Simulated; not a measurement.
Consider the cleavage of the Si–Si bond: `N[SiH2][Si](N)(Cl)Cl` + `C[SiH2]O` → `C[SiH2]O[SiH2]N` + `N[SiH](Cl)Cl`.

Program: an electronic-structure code. Geometries: PBE0-D4/def2-TZVP. ΔE: electronic, gas phase. CCSD(T)/CBS adds triple-zeta CCSD(T) − MP2 to the extrapolated MP2 energy (def2 sets, frozen cores). This one scheme is used for every species. One conformer a species, not always the lowest.

| species | CCSD/CBS(def2) energy (Eh) |
| --- | --- |
| `N[SiH2][Si](N)(Cl)Cl` | -1610.85890 |
| `C[SiH2]O` | -405.94979 |
| `C[SiH2]O[SiH2]N` | -751.60873 |
| `N[SiH](Cl)Cl` | -1265.25271 |

(1) Work out ΔE.

Largest T1 diagnostic among the species: 0.011.

Answers

(1) ΔE = (-751.60873) + (-1265.25271) − (-1610.85890) − (-405.94979) = -0.05275 Eh = -1.44 eV. CCSD(T)/CBS gives -1.39 eV.

From PBE to PBE0 (25 % exact exchange), in def2-TZVPP and without D4, ΔE moves by −0.10 eV. The D4 term adds +0.07 eV with B3LYP and +0.04 eV with PBE0; it sums over pairs of atoms, weighted by their polarisabilities, and B3LYP, whose exchange is more repulsive, gets the larger term.

B3LYP here is the variant with VWN-RPA as its local correlation; programs differ in this.

Wall times of runs on species here: PBE0-D4/def2-TZVP vibrational analysis (2 runs), 90 s to 2.1 min each. They ran on 2 threads of AMD EPYC 7R13 (where recorded). Some shared hosts; development build.
